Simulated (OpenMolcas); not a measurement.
Rn5+: effect of the basis set

| Property | Result |
| --- | --- |
| Program | OpenMolcas |
| Method | CASSCF |
| Active space | 3 electrons in 8 orbitals (6s 6p 7s 7p) |
| State averaging | 2S+1 = 4 odd, 1 root; 2S+1 = 2 odd, 11 roots; 2S+1 = 4 even, 3 roots; 2S+1 = 2 even, 9 roots |
| Spin-orbit coupling | RASSI with atomic mean-field integrals over the reference wave functions, term energies averaged over their components |

A. ANO-R2 [8s7p5d3f1g], X2C, finite nucleus; cost roughly 24 core-seconds
B. ANO-RCC-VTZP [8s7p5d3f2g], DKH2, point nucleus; cost of the order of 29 core-seconds
C. ANO-RCC-VQZP [9s8p6d4f3g], DKH2, point nucleus; cost about 27 core-seconds
D. ANO-RCC [11s10p9d6f4g], DKH2, point nucleus; cost about 2.6 core-minutes

Energies in cm-1 above 6s2 6p 2P* 1/2.

| Level | A | B | C | D |
| --- | --- | --- | --- | --- |
| 6s2 6p 2P* 1/2 | 0.0 | 0.0 | 0.0 | 0.0 |
| 6s2 6p 2P* 3/2 | 37145 | 38475 | 38209 | 38814 |
| 6s 6p2 4P 1/2 | 102892 | 104002 | 104067 | 103753 |
| 6s 6p2 4P 3/2 | 126246 | 127067 | 126901 | 127023 |
| 6s 6p2 4P 5/2 | 139832 | 140610 | 140289 | 140561 |
| 6s 6p2 2D 3/2 | 164238 | 165274 | 165162 | 165422 |
| 6s 6p2 2P 1/2 [65 %] | 174177 | 175355 | 175136 | 175331 |
| 6s 6p2 2D 5/2 | 182332 | 183032 | 182540 | 183221 |
| 6s 6p2 2S 1/2 [63 %] | 211947 | 212859 | 212374 | 213128 |
| 6s 6p2 2P 3/2 | 217688 | 218664 | 218304 | 219001 |

Among A to D the level of the table that moves most is 6s2 6p 2P* 3/2, by 1700 cm-1 (lowest in A, highest in D).

Terms of s pⁿ other than that of highest spin mix with s² pⁿ⁻² d, which this space lacks; all of them can be thousands of cm-1 off, and some have no real level of that name. Spin-orbit splittings of 6p shells tend to come out small when the coupling is added on scalar orbitals. Active for correlation alone: 7p 7s; no level in the range computed is led by a configuration that fills them, so any true level of that kind is missing (holds for A). The run also gave levels led by 6s2 7p, which use shells meant for correlation; these and all levels above them are left out (holds for B; C; D). Only configurations of the active space appear. The table leaves out levels that lie high or whose names do not pair safely across all columns.

A share in square brackets marks a mixed level and gives the weight of the term that names it, the lowest over the columns. * marks odd parity.

Hardware used for the timed runs behind this: one thread of Intel Xeon Platinum 8375C (Ice Lake), where recorded. Some hosts were shared with other jobs.
